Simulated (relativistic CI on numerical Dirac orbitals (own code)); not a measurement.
Electric-dipole transitions in Rn47+

These numbers are calculated, not measured: Dirac-Coulomb-Breit CI, orbitals from a KLI potential per configuration, model QED (radiative potential, 1s self-energy scaled to tabulated hydrogen-like ionisation energies), unscaled Slater integrals (own radial code, finite nucleus).

CI space (outside the closed core [Ar] 3d10): 4s2 4p6 4d3, 4s2 4p6 4d2 4f, 4s2 4p5 4d4, 4s2 4p5 4d3 4f, 4s 4p6 4d4, 4s 4p6 4d3 4f, 4s2 4p6 4d2 5s, 4s2 4p6 4d 4f 5s, 4s2 4p6 4d2 5p, 4s2 4p6 4d2 5d, 4s2 4p5 4d3 5s, 4p6 4d4 4f, 4s2 4p6 4d2 5f, 4s2 4p5 4d3 5p, 4s 4p6 4d2 4f 5s, 4s2 4p6 4d 5s 5p, 4s2 4p6 4d2 5g, 4s 4p6 4d3 5s, 4s2 4p6 4d2 6s, 4s2 4p6 4d2 6p, 4s2 4p6 4d2 6f, 4s2 4p6 4d2 7p, 4s2 4p6 4d 4f2, 4s2 4p6 4f3, 4s2 4p5 4d 4f3, 4s 4p6 4d 4f3, 4s2 4p6 4f2 5s, 4s2 4p6 4d 5s2, 4s2 4p6 4f 5s2, 4s2 4p5 4d 4f 5s2, 4s 4p6 4d 4f 5s2, 4s2 4p6 4d 5p2, 4s2 4p6 4f 5p2, 4s2 4p5 4d 4f 5p2, 4s 4p6 4d 4f 5p2, 4s2 4p6 5s 5p2. Double excitations out of closed p, d and f shells are left out; levels of such configurations are missing from the list, as are those of other unlisted configurations, and high levels can miss mixing partners. These lack a partner that the ground configuration has and come out too high: 4s2 4p6 4d2 5p, 4s2 4p6 4d2 5d, 4s2 4p5 4d3 5s, 4s2 4p6 4d2 5f, 4s2 4p5 4d3 5p.

```tsv
λ vac (Å)	Lower	Upper	A (s⁻¹)	E lower (eV)	E upper (eV)
27.674	4s2 4p6 4d3 2H_9/2 [4]	4s2 4p5 4d4 2F°_7/2 [232]	5.55e+12	42.005	490.025
27.829	4s2 4p6 4d3 4F_9/2 [9]	4s2 4p5 4d4 2H°_11/2 [294]	2.08e+12	80.577	526.106
27.842	4s2 4p6 4d3 4F_9/2 [9]	4s2 4p5 4d4 4D°_7/2 [292]	3.44e+12	80.577	525.896
28.031	4s2 4p6 4d3 4F_7/2 [8]	4s2 4p5 4d4 2F°_5/2 [281]	3.85e+12	78.040	520.357
28.083	4s2 4p6 4d3 2F_7/2 [15]	4s2 4p5 4d4 2F°_7/2 [317]	4.80e+12	89.665	531.150
28.111	4s2 4p6 4d3 2H_11/2 [13]	4s2 4p5 4d4 2G°_9/2 [296]	5.21e+12	85.376	526.429
28.132	4s2 4p6 4d3 2H_11/2 [13]	4s2 4p5 4d4 2H°_11/2 [294]	6.59e+12	85.376	526.106
28.188	4s2 4p6 4d3 4F_3/2 [1]	4s2 4p5 4d4 4D°_1/2 [218]	9.07e+12	0.000	439.843
28.222	4s2 4p6 4d3 2D_5/2 [7]	4s2 4p5 4d4 2D°_5/2 [239]	3.93e+12	54.070	493.382
29.056	4s2 4p6 4d3 2G_7/2 [5]	4s2 4p5 4d4 2G°_7/2 [223]	2.58e+12	42.017	468.721
29.058	4s2 4p6 4d3 4F_5/2 [2]	4s2 4p5 4d4 4D°_3/2 [220]	3.37e+12	36.703	463.385
29.080	4s2 4p6 4d3 2H_9/2 [4]	4s2 4p5 4d4 2H°_9/2 [222]	4.10e+12	42.005	468.354
38.179	4s2 4p6 4d3 4F_5/2 [2]	4s2 4p6 4d2 4f 4D°_7/2 [162]	1.13e+12	36.703	361.444
38.180	4s2 4p6 4d3 4F_3/2 [1]	4s2 4p6 4d2 4f 2F°_5/2 [100]	4.05e+12	0.000	324.739
38.345	4s2 4p6 4d3 2G_7/2 [5]	4s2 4p6 4d2 4f 2H°_9/2 [171]	2.57e+12	42.017	365.353
38.387	4s2 4p6 4d3 4F_5/2 [2]	4s2 4p6 4d2 4f 4G°_5/2 [161]	1.97e+12	36.703	359.685
38.509	4s2 4p6 4d3 4P_3/2 [3]	4s2 4p6 4d2 4f 4D°_3/2 [163]	2.13e+12	39.586	361.549
38.558	4s2 4p6 4d3 2H_9/2 [4]	4s2 4p6 4d2 4f 2I°_11/2 [167]	2.77e+12	42.005	363.557
38.581	4s2 4p6 4d3 4F_3/2 [1]	4s2 4p6 4d2 4f 2D°_3/2 [93]	2.84e+12	0.000	321.357
38.770	4s2 4p6 4d3 2H_9/2 [4]	4s2 4p6 4d2 4f 2H°_11/2 [166]	9.22e+11	42.005	361.797
39.223	4s2 4p6 4d3 4F_7/2 [8]	4s2 4p6 4d2 4f 2F°_7/2 [197]	1.44e+12	78.040	394.139
39.461	4s2 4p6 4d3 4F_7/2 [8]	4s2 4p6 4d2 4f 4G°_9/2 [195]	1.48e+12	78.040	392.237
39.564	4s2 4p6 4d3 2D_5/2 [7]	4s2 4p6 4d2 4f 2F°_5/2 [173]	1.79e+12	54.070	367.446
39.690	4s2 4p6 4d3 4F_9/2 [9]	4s2 4p6 4d2 4f 4G°_11/2 [196]	1.68e+12	80.577	392.956
39.782	4s2 4p6 4d3 4F_9/2 [9]	4s2 4p6 4d2 4f 4G°_9/2 [195]	1.50e+12	80.577	392.237
39.911	4s2 4p6 4d3 2H_11/2 [13]	4s2 4p6 4d2 4f 2I°_13/2 [200]	2.40e+12	85.376	396.025
40.104	4s2 4p6 4d3 2F_7/2 [15]	4s2 4p6 4d2 4f 2G°_9/2 [205]	2.28e+12	89.665	398.819
41.046	4s2 4p6 4d3 2H_9/2 [4]	4s2 4p6 4d2 4f 2G°_9/2 [133]	1.15e+12	42.005	344.068
43.615	4s2 4p6 4d3 2G_9/2 [17]	4s2 4p6 4d2 4f 2G°_9/2 [209]	1.71e+12	121.879	406.150
43.700	4s2 4p6 4d3 2G_9/2 [17]	4s2 4p6 4d2 4f 2H°_11/2 [208]	1.38e+12	121.879	405.596
```

Terms are leading LS components. Brackets give the number of a level in order of energy, since labels repeat. The list gives strong lines, with weight on those to low levels, without lines whose two gauges differ by over a factor of 2.5, among the lowest 400 of 9541 levels, so that lines to higher ones, which can be the strongest, are missing. Levels whose partners in the same complex of configurations lie outside the list can be far off, and so can their lines. Rates are taken at the computed energies, electric ones in the length gauge.

At this charge energies of transitions that change n are usually good to better than 1 %, and those within a shell (Δn = 0) to a few per cent.

LS names give the leading component of a level, which can be under half, so a name can repeat, a term be missing and a line seem to break the LS rules.

Time and hardware: the calculation behind this took 15 s of wall time on one thread of Arm Neoverse V1. The host was shared with other jobs, which can slow a run.
